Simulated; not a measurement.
The same ligand exchange along the group F, Cl, Br.

Calculated with an electronic-structure code (gas phase, PBE0-D4/def2-TZVP geometries, no zero-point term in ΔE). CCSD(T)/CBS adds triple-zeta CCSD(T) − MP2 to the extrapolated MP2 energy (def2 sets, frozen cores). This one scheme is used for every species. Functionals use def2-TZVPP. B3LYP here is the variant with VWN-RPA as its local correlation; programs differ in this. For Br outer-core shells are correlated without core-valence functions, which leaves a few kJ/mol of doubt a bond. Scalar relativity is left out up to krypton. Each species was taken in one conformer, which may not be the lowest.

```json
{"reaction": "`N[Si]F` + `CNC` → `CN(C)[Si]F` + NH₃", "LDA (SPW92) (kJ/mol)": "-16", "B3LYP-D4 (kJ/mol)": "-13", "MP2/CBS(def2) (kJ/mol)": "-16"}
{"reaction": "`N[Si]Cl` + `CNC` → `CN(C)[Si]Cl` + NH₃", "LDA (SPW92) (kJ/mol)": "-16", "B3LYP-D4 (kJ/mol)": "-11", "MP2/CBS(def2) (kJ/mol)": "-17"}
{"reaction": "`N[Si]Br` + `CNC` → `CN(C)[Si]Br` + NH₃", "LDA (SPW92) (kJ/mol)": "-16", "B3LYP-D4 (kJ/mol)": "-11", "MP2/CBS(def2) (kJ/mol)": "-19"}
```

**Question.** Give the CCSD(T)/CBS values in the same order. (An estimate is asked.)

**Answer.** The calculation gave: -13, -13, -14 kJ/mol.

Largest T1 diagnostic: 0.014, for `N[Si]F`.

Wall times of runs on species here (4 to 11 atoms): PBE0-D4/def2-TZVPP single point (8 runs), 0.46 to 4 s each; PBE0-D4/def2-TZVP vibrational analysis (8 runs), 7.5 s to 3.2 min each. They ran on 2 to 4 threads of various AMD EPYC and Arm Neoverse processors (where recorded). Some hosts were shared, and the program was a development build.
